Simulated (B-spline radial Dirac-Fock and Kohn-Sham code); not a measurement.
# Compton profile of Am⁴⁰⁺

System: americium as Am⁴⁰⁺ in the configuration 1s2 2s2 2p6 3s2 3p6 3d10 4s2 4p6 4d10 4f9.

The computed values come from an atomic code on a B-spline grid: the impulse approximation on configuration-average Dirac-Fock orbitals. pz is in atomic units of momentum; subshell profiles are per electron, for a selection of subshells; open shells are spread over both j values by their weights.

| pz | J total | J 3p3/2 | J 3d3/2 | J 3d5/2 | J 4f7/2 |
| --- | --- | --- | --- | --- | --- |
| 0 | 2.225 | 0.0362 | 0.0232 | 0.0240 | 0.0406 |
| 0.65 | 2.218 | 0.0362 | 0.0232 | 0.0240 | 0.0406 |
| 0.89 | 2.213 | 0.0362 | 0.0232 | 0.0240 | 0.0406 |
| 1.2 | 2.204 | 0.0362 | 0.0232 | 0.0240 | 0.0406 |
| 1.7 | 2.182 | 0.0361 | 0.0232 | 0.0240 | 0.0406 |
| 2.3 | 2.146 | 0.0361 | 0.0232 | 0.0240 | 0.0406 |
| 3.1 | 2.078 | 0.0359 | 0.0232 | 0.0240 | 0.0406 |
| 4.3 | 1.934 | 0.0353 | 0.0232 | 0.0240 | 0.0404 |
| 5.8 | 1.694 | 0.0337 | 0.0231 | 0.0239 | 0.0391 |
| 8 | 1.298 | 0.0293 | 0.0227 | 0.0235 | 0.0339 |
| 11 | 0.8602 | 0.0208 | 0.0213 | 0.0218 | 0.0222 |
| 15 | 0.5275 | 0.0101 | 0.0175 | 0.0175 | 0.00953 |
| 20 | 0.3139 | 0.00335 | 0.0115 | 0.0111 | 0.00280 |
| 28 | 0.1533 | 0.00160 | 0.00463 | 0.00421 | 0.000388 |
| 38 | 0.07257 | 0.00141 | 0.00128 | 0.00108 | 4.07e-05 |

J(0) = 2.225. The 4d5/2 subshell gives the largest part, 14 %.

Mean momentum ⟨p⟩ by subshell (a.u.): 1s1/2 119, 2s1/2 42.1, 2p1/2 54.5, 2p3/2 42.9, 3s1/2 20.8, 3p1/2 24.8, 3p3/2 21.3, 3d3/2 25.6, 3d5/2 24.6, 4s1/2 11.6, 4p1/2 13.1, 4p3/2 11.8, 4d3/2 13.3, 4d5/2 12.9, 4f5/2 14.4, 4f7/2 14.2.
